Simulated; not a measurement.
Reaction (redistribution): `CO[SiH](N)[SiH3]` + `[OH][Zn][SeH]` → `N[SiH]([SiH3])[SeH]` + `C[O][Zn][OH]`

Isolated molecules relaxed with PBE0-D4/def2-TZVP; ΔE leaves out vibrations. CBS: MP2 limit from def2 TZ/QZ plus the TZ coupled-cluster correction, frozen cores. Functionals use def2-TZVPP. For Se outer-core shells are correlated without core-valence functions, which leaves a few kJ/mol of doubt a bond. Scalar relativity is left out up to krypton. One conformer a species, not always the lowest.

| species | r2SCAN energy (Eh) |
| --- | --- |
| `CO[SiH](N)[SiH3]` | -752.48402 |
| `[OH][Zn][SeH]` | -4257.40823 |
| `N[SiH]([SiH3])[SeH]` | -3039.50047 |
| `C[O][Zn][OH]` | -1970.34552 |

Q: Work out ΔE.

A: ΔE = (-3039.50047) + (-1970.34552) − (-752.48402) − (-4257.40823) = 0.04626 Eh = +121.5 kJ/mol. CCSD(T)/CBS gives +125.1 kJ/mol.

Largest T1 diagnostic among the species: 0.017.

In def2-TZVPP, CCSD(T) changes the Hartree–Fock value by −22.1 kJ/mol (the triples alone add −2.5 kJ/mol) and MP2 by −25.0 kJ/mol. From PBE to PBE0 (25 % exact exchange), in def2-TZVPP and without D4, ΔE moves by +8.6 kJ/mol.

Wall-clock times of runs on species here: PBE0-D4/def2-TZVP vibrational analysis (3 runs), 81 s to 3.9 min each. They ran on 2 to 4 threads of Arm Neoverse V1 (where recorded). Some shared hosts; development build.
